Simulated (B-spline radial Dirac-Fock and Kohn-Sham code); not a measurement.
## Subshell photoionisation cross sections of Bk⁺ against photon energy

System: Bk⁺, 1s2 2s2 2p6 3s2 3p6 3d10 4s2 4p6 4d10 4f14 5s2 5p6 5d10 5f8 6s2 6p6 7s2 (not the ground configuration).

The run's input, task.json:

```json
{"items": [{
  "Z": 97,
  "q": 1,
  "cfg": [[1, 0, 2], [2, 0, 2], [2, 1, 6], [3, 0, 2], [3, 1, 6], [3, 2, 10], [4, 0, 2], [4, 1, 6], [4, 2, 10], [4, 3, 14], [5, 0, 2], [5, 1, 6], [5, 2, 10], [5, 3, 8], [6, 0, 2], [6, 1, 6], [7, 0, 2]],
  "A": 247,
  "rrms": 5.8153,
  "do": ["binding", "quiet", "photo", "scan"],
  "hv": [36.3, 40.9, 64.6, 100, 205.0, 422.0, 1000, 1710.0, 6000, 9251.7, 11700.0, 12000, 22162.9, 40000, 48100.0, 59318.2]
}]}
```

Launch: `python xray_run.py task.json out`

These are calculated numbers from a radial finite-basis atomic code; the model is Dirac-Hartree-Slater photoionisation with all multipoles and Dirac-Fock thresholds. Values are in kb; a dash marks an energy below the computed threshold.

```
hν (eV)   3d3/2    4d3/2     4f7/2    5d5/2        7s
   40.9       –        –         –        –      60.3
   64.6       –        –         –        –      25.5
    100       –        –         –        –      12.9
    205       –        –         –      509      4.86
    422       –        –         –      161      1.88
   1000       –      197      1270      100     0.562
   1710       –      143       343     46.5     0.249
   6000    64.7     12.2      5.70     3.25    0.0315
 9251.7    18.2     3.88      1.09     1.01    0.0146
  11700    8.79     1.99     0.426    0.511   0.00948
  12000    8.12     1.84     0.384    0.474   0.00904
22162.9    1.08    0.275    0.0289   0.0679   0.00276
  40000   0.136   0.0377   0.00211  0.00884  0.000817
  48100  0.0699   0.0198  0.000914  0.00455  0.000550
59318.2  0.0326  0.00940  0.000352  0.00211  0.000347
```

At 59318.2 eV the multipoles beyond E1 give 35.3 % of 3d3/2, 34.3 % of 4d3/2, 53.4 % of 4f7/2, 36.8 % of 5d5/2, 2.4 % of 7s.
